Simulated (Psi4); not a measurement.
Someone meant to run Psi4 with MP2/STO-3G on H6AlO2Si2, charge +1, singlet, geometry from GFN2-xTB (such geometries of metal compounds can be far from the true shape).

Input for Psi4:
```
memory 2 GB

molecule {
1 1
Al    0.00000000   -0.00000000   -0.00000000
O    -1.35076414    0.16845009    0.86244077
Si   -2.81839043    0.35147375    1.79949611
H    -2.60943543   -0.64800399    2.84364877
H    -3.83169504    0.04015784    0.79492213
H    -2.71613638    1.74982381    2.20819395
O     1.35076414   -0.16845009   -0.86244077
Si    2.81839043   -0.35147375   -1.79949611
H     2.37190485   -1.27348421   -2.84037077
H     3.72579932   -0.89679443   -0.79346074
H     3.05956268    1.02830098   -2.21293335
}

set {
  basis sto-3g
  scf_type rijcosx
}

energy('mp2')
print_variables()
```

The log (banner, timings and long lists left out):

```
Traceback (most recent call last):
  File "psi4", line 375, in <module>
  File "<string>", line 31, in <module>

RuntimeError:
Fatal Error: RIJCOSX is not a valid choice
The most recent 5 function calls were:

psi::PsiException::PsiException(std::__cxx11::basic_string<char, std::char_traits<char>, std::allocator<char> >, char const*, int)
psi::Data::assign(std::__cxx11::basic_string<char, std::char_traits<char>, std::allocator<char> >)
psi::Options::set_global_str(std::__cxx11::basic_string<char, std::char_traits<char>, std::allocator<char> > const&, std::__cxx11::basic_string<char, std::char_traits<char>, std::allocator<char> > const&)

Printing out the relevant lines from the Psithon --> Python processed input file:
    H     3.72579932   -0.89679443   -0.79346074
    H     3.05956268    1.02830098   -2.21293335
    """)
    core.IO.set_default_namespace("")
    core.set_global_option("BASIS", "sto-3g")
--> core.set_global_option("SCF_TYPE", "rijcosx")
    energy('mp2')
    print_variables()

!----------------------------------------------------------------------------------!
!                                                                                  !
! Fatal Error: RIJCOSX is not a valid choice                                       !
! The most recent 5 function calls were:                                           !
! psi::PsiException::PsiException(std::__cxx11::basic_string<char,                 !
!     std::char_traits<char>, std::allocator<char> >, char const*, int)            !
! psi::Data::assign(std::__cxx11::basic_string<char, std::char_traits<char>,       !
!     std::allocator<char> >)                                                      !
! psi::Options::set_global_str(std::__cxx11::basic_string<char,                    !
!     std::char_traits<char>, std::allocator<char> > const&,                       !
!     std::__cxx11::basic_string<char, std::char_traits<char>,                     !
!     std::allocator<char> > const&)                                               !
!                                                                                  !
!----------------------------------------------------------------------------------!
```

Q: Diagnose this run.

A: scf_type has a value that isn't offered. The program stops before any SCF cycle: `Fatal Error: RIJCOSX is not a valid choice`. Mend: df, pk, direct or cd, or the default.
```diff
   basis sto-3g
-  scf_type rijcosx
 }
```
The mended run converges to -961.56580 Eh.
